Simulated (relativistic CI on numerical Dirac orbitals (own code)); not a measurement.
Og⁸³⁺: computed level list

Calculated at this level of theory: Dirac-Coulomb-Breit CI, KLI orbitals optimised for each configuration, model QED (radiative potential, 1s self-energy scaled to tabulated hydrogen-like ionisation energies up to Z = 110 and extrapolated), unscaled Slater integrals (own radial code, finite nucleus).

Configurations in the expansion (outside the closed core [Ar] 3d10): 4s2 4p5, 4s2 4p4 4d, 4s 4p6, 4s2 4p4 4f, 4s 4p5 4d, 4s 4p5 4f, 4s2 4p3 4d 4f, 4s 4p4 4d2, 4p6 4d, 4s2 4p4 5s, 4p5 4d2, 4p4 4d3, 4p4 4d2 4f, 4p4 4d2 5s. Double excitations out of closed p, d and f shells are left out; levels of such configurations are missing from the list, as are those of other unlisted configurations, and high levels can miss mixing partners.

The lowest level is 4s2 4p5 2P°_3/2, with 100 % of that term; Hund's rules for 4s2 4p5 give 2P° with J = 3/2, in agreement.

| No. | Configuration | Term | J | E (eV) | % | Landé g | jj configuration (%) |
| --- | --- | --- | --- | --- | --- | --- | --- |
| 1 | 4s2 4p5 | 2P° | 3/2 | 0.00 | 100 | 1.317 | 4p3/2^3 (100) |
| 2 | 4p4(1D) 4d | 2D | 3/2 | 315.70 | 33 | 1.178 | 4p3/2^2 4d3/2 (100) |
| 3 | 4p4(3P) 4d | 4D | 5/2 | 323.06 | 32 | 1.138 | 4p3/2^2 4d3/2 (99) |
| 4 | 4p4(3P) 4d | 4P | 1/2 | 323.49 | 53 | 1.793 | 4p3/2^2 4d3/2 (100) |
| 5 | 4p4(3P) 4d | 2F | 7/2 | 324.63 | 38 | 1.091 | 4p3/2^2 4d3/2 (100) |
| 6 | 4p4(1S) 4d | 2D | 3/2 | 343.01 | 67 | 0.813 | 4p3/2^2 4d3/2 (100) |
| 7 | 4p4(1D) 4d | 2F | 7/2 | 532.28 | 50 | 1.239 | 4p3/2^2 4d5/2 (100) |
| 8 | 4p4(3P) 4d | 4F | 9/2 | 534.09 | 67 | 1.244 | 4p3/2^2 4d5/2 (100) |
| 9 | 4p4(3P) 4d | 2P | 1/2 | 543.98 | 64 | 1.075 | 4p3/2^2 4d5/2 (100) |
| 10 | 4p4(1S) 4d | 2D | 5/2 | 559.89 | 56 | 1.199 | 4p3/2^2 4d5/2 (100) |
| 11 | 4p4(3P) 4d | 2P | 3/2 | 571.74 | 45 | 1.203 | 4p3/2^2 4d5/2 (99) |
| 12 | 4p4(3P) 4d | 2D | 5/2 | 578.80 | 65 | 1.198 | 4p3/2^2 4d5/2 (99) |
| 13 | 4p4(1D) 4f | 2F° | 5/2 | 905.59 | 44 | 0.984 | 4p3/2^2 4f5/2 (100) |
| 14 | 4p4(3P) 4f | 4D° | 3/2 | 909.50 | 41 | 0.888 | 4p3/2^2 4f5/2 (100) |
| 15 | 4p4(1D) 4f | 2G° | 7/2 | 912.55 | 32 | 1.057 | 4p3/2^2 4f5/2 (99) |
| 16 | 4p4(3P) 4f | 4D° | 1/2 | 912.67 | 67 | 0.209 | 4p3/2^2 4f5/2 (100) |
| 17 | 4p4(3P) 4f | 2G° | 9/2 | 913.24 | 39 | 1.055 | 4p3/2^2 4f5/2 (100) |
| 18 | 4p4(1S) 4f | 2F° | 5/2 | 933.33 | 62 | 0.875 | 4p3/2^2 4f5/2 (99) |
| 19 | 4p4(1D) 4f | 2G° | 9/2 | 978.54 | 49 | 1.185 | 4p3/2^2 4f7/2 (100) |
| 20 | 4p4(3P) 4f | 4G° | 11/2 | 979.81 | 67 | 1.197 | 4p3/2^2 4f7/2 (100) |
| 21 | 4p4(3P) 4f | 2D° | 3/2 | 986.85 | 53 | 0.996 | 4p3/2^2 4f7/2 (100) |
| 22 | 4p4(3P) 4f | 2F° | 7/2 | 990.29 | 62 | 1.142 | 4p3/2^2 4f7/2 (99) |
| 23 | 4p4(1D) 4f | 2D° | 5/2 | 995.12 | 48 | 1.104 | 4p3/2^2 4f7/2 (99) |
| 24 | 4p4(1S) 4f | 2F° | 7/2 | 1005.01 | 62 | 1.135 | 4p3/2^2 4f7/2 (100) |
| 25 | 4s2 4p3 4d 4f | 2H | 9/2 | 1218.02 | 28 | 0.898 | 4p3/2 4d3/2 4f5/2 (100) |
| 26 | 4p3(2P°) 4d<3D°> 4f | 4H | 7/2 | 1221.57 | 35 | 0.850 | 4p3/2 4d3/2 4f5/2 (100) |
| 27 | 4p3(2P°) 4d<3P°> 4f | 4G | 5/2 | 1230.93 | 51 | 0.607 | 4p3/2 4d3/2 4f5/2 (100) |
| 28 | 4p3(2P°) 4d<3D°> 4f | 4D | 1/2 | 1231.71 | 43 | 0.381 | 4p3/2 4d3/2 4f5/2 (100) |
| 29 | 4s2 4p3 4d 4f | 2D | 3/2 | 1232.53 | 25 | 0.940 | 4p3/2 4d3/2 4f5/2 (100) |
| 30 | 4p3(2P°) 4d<1F°> 4f | 2I | 11/2 | 1232.55 | 29 | 0.969 | 4p3/2 4d3/2 4f5/2 (99) |
| 31 | 4s2 4p3 4d 4f | 2F | 5/2 | 1232.84 | 25 | 0.997 | 4p3/2 4d3/2 4f5/2 (99) |
| 32 | 4p3(2P°) 4d<1F°> 4f | 2G | 7/2 | 1237.49 | 25 | 1.009 | 4p3/2 4d3/2 4f5/2 (99) |
| 33 | 4p3(2P°) 4d<3F°> 4f | 4G | 5/2 | 1246.25 | 30 | 0.864 | 4p3/2 4d3/2 4f5/2 (100) |
| 34 | 4s2 4p3 4d 4f | 2G | 7/2 | 1247.49 | 25 | 0.941 | 4p3/2 4d3/2 4f5/2 (98) |
| 35 | 4p3(2P°) 4d<3D°> 4f | 4F | 3/2 | 1249.74 | 42 | 0.611 | 4p3/2 4d3/2 4f5/2 (99) |
| 36 | 4p3(2P°) 4d<1F°> 4f | 2H | 9/2 | 1251.86 | 27 | 0.999 | 4p3/2 4d3/2 4f5/2 (99) |
| 37 | 4p3(2P°) 4d<1F°> 4f | 2D | 3/2 | 1259.73 | 24 | 1.080 | 4p3/2 4d3/2 4f5/2 (99) |
| 38 | 4p3(2P°) 4d<3P°> 4f | 2D | 5/2 | 1263.55 | 24 | 1.145 | 4p3/2 4d3/2 4f5/2 (98) |
| 39 | 4p3(2P°) 4d<3F°> 4f | 4P | 1/2 | 1265.79 | 32 | 1.621 | 4p3/2 4d3/2 4f5/2 (99) |
| 40 | 4s2 4p5 | 2P° | 1/2 | 1294.29 | 100 | 0.639 | 4p1/2 4p3/2^4 (100) |
| 41 | 4p3(2P°) 4d<1D°> 4f | 2H | 11/2 | 1304.38 | 25 | 1.132 | 4p3/2 4d3/2 4f7/2 (99) |
| 42 | 4p3(2P°) 4d<1D°> 4f | 2G | 9/2 | 1306.99 | 22 | 1.131 | 4p3/2 4d3/2 4f7/2 (99) |
| 43 | 4p3(2P°) 4d<3D°> 4f | 2G | 7/2 | 1307.31 | 22 | 1.063 | 4p3/2 4d3/2 4f7/2 (99) |
| 44 | 4s2 4p3 4d 4f | 2D | 5/2 | 1312.90 | 21 | 1.065 | 4p3/2 4d3/2 4f7/2 (99) |
| 45 | 4p3(2P°) 4d<1D°> 4f | 2P | 3/2 | 1313.02 | 23 | 1.280 | 4p3/2 4d3/2 4f7/2 (99) |
| 46 | 4p3(2P°) 4d<1F°> 4f | 2G | 9/2 | 1313.79 | 26 | 1.114 | 4p3/2 4d3/2 4f7/2 (99) |
| 47 | 4p3(2P°) 4d<1F°> 4f | 2F | 7/2 | 1317.27 | 24 | 1.174 | 4p3/2 4d3/2 4f7/2 (98) |
| 48 | 4p3(2P°) 4d<3D°> 4f | 2H | 9/2 | 1318.06 | 21 | 1.071 | 4p3/2 4d3/2 4f7/2 (98) |
| 49 | 4p3(2P°) 4d<1F°> 4f | 2I | 13/2 | 1318.11 | 25 | 1.099 | 4p3/2 4d3/2 4f7/2 (97) |
| 50 | 4p3(2P°) 4d<3P°> 4f | 2D | 5/2 | 1318.88 | 20 | 1.206 | 4p3/2 4d3/2 4f7/2 (98) |
| 51 | 4p3(2P°) 4d<1F°> 4f | 2H | 11/2 | 1319.39 | 28 | 1.056 | 4p3/2 4d3/2 4f7/2 (97) |
| 52 | 4p3(2P°) 4d<3P°> 4f | 4D | 7/2 | 1319.98 | 32 | 1.278 | 4p3/2 4d3/2 4f7/2 (100) |
| 53 | 4p3(2P°) 4d<3F°> 4f | 2F | 5/2 | 1328.49 | 25 | 1.097 | 4p3/2 4d3/2 4f7/2 (99) |
| 54 | 4p3(2P°) 4d<3P°> 4f | 2G | 7/2 | 1332.98 | 30 | 0.949 | 4p3/2 4d3/2 4f7/2 (98) |
| 55 | 4p3(2P°) 4d<3F°> 4f | 2D | 3/2 | 1334.05 | 29 | 1.064 | 4p3/2 4d3/2 4f7/2 (99) |
| 56 | 4p3(4S°) 4d<3D°> 4f | 2P | 1/2 | 1339.09 | 32 | 1.243 | 4p3/2 4d3/2 4f7/2 (99) |
| 57 | 4p3(2P°) 4d<3F°> 4f | 4G | 9/2 | 1446.61 | 25 | 1.115 | 4p3/2 4d5/2 4f5/2 (99) |
| 58 | 4p3(2P°) 4d<3F°> 4f | 4H | 11/2 | 1449.02 | 24 | 1.106 | 4p3/2 4d5/2 4f5/2 (98) |
| 59 | 4p3(2P°) 4d<3F°> 4f | 4F | 7/2 | 1451.81 | 24 | 1.173 | 4p3/2 4d5/2 4f5/2 (99) |
| 60 | 4p3(2P°) 4d<3F°> 4f | 4D | 5/2 | 1458.72 | 23 | 1.243 | 4p3/2 4d5/2 4f5/2 (99) |
| 61 | 4p3(2P°) 4d<3P°> 4f | 4D | 1/2 | 1462.73 | 54 | 0.347 | 4p3/2 4d5/2 4f5/2 (100) |
| 62 | 4p3(2P°) 4d<3P°> 4f | 4F | 3/2 | 1464.84 | 28 | 0.886 | 4p3/2 4d5/2 4f5/2 (99) |
| 63 | 4p3(2P°) 4d<3F°> 4f | 2I | 13/2 | 1464.92 | 31 | 1.107 | 4p3/2 4d5/2 4f5/2 (94) |
| 64 | 4p3(2P°) 4d<3F°> 4f | 4P | 3/2 | 1466.49 | 28 | 1.621 | 4p3/2 4d5/2 4f5/2 (100) |
| 65 | 4p3(2P°) 4d<1D°> 4f | 2F | 5/2 | 1467.34 | 24 | 0.986 | 4p3/2 4d5/2 4f5/2 (99) |
| 66 | 4p3(2P°) 4d<1D°> 4f | 2G | 7/2 | 1468.04 | 28 | 1.000 | 4p3/2 4d5/2 4f5/2 (99) |
| 67 | 4p3(2P°) 4d<1D°> 4f | 2H | 9/2 | 1469.16 | 28 | 1.035 | 4p3/2 4d5/2 4f5/2 (96) |
| 68 | 4p3(2P°) 4d<1F°> 4f | 2G | 7/2 | 1481.79 | 22 | 1.059 | 4p3/2 4d5/2 4f5/2 (99) |
| 69 | 4p3(2P°) 4d<1P°> 4f | 2F | 5/2 | 1482.62 | 24 | 1.030 | 4p3/2 4d5/2 4f5/2 (99) |
| 70 | 4p3(2P°) 4d<3D°> 4f | 2G | 9/2 | 1485.63 | 22 | 1.064 | 4p3/2 4d5/2 4f5/2 (96) |

Energies count from the lowest computed level; ° marks odd parity. Percentages are summed over parent terms; the parents shown are those of the largest component, closed shells are left out there, and <> holds an intermediate term. Filled j subshells are mostly left out of the jj labels.

The mean weight of the leading LS term, summed over parents, in these 70 levels is 38 %, and that of the leading jj configuration (from the same eigenvectors) 99 %, so jj coupling describes them better and the LS labels are nominal.

At this charge energies of transitions that change n are usually good to better than 1 %, and those within a shell (Δn = 0) to a few per cent.

LS names give the leading component of a level, which can be under half, so a name can repeat, a term be missing and a line seem to break the LS rules.

The calculation behind this took 2.6 s on one thread of Intel Xeon Platinum 8488C (Sapphire Rapids). The host was shared with other jobs.
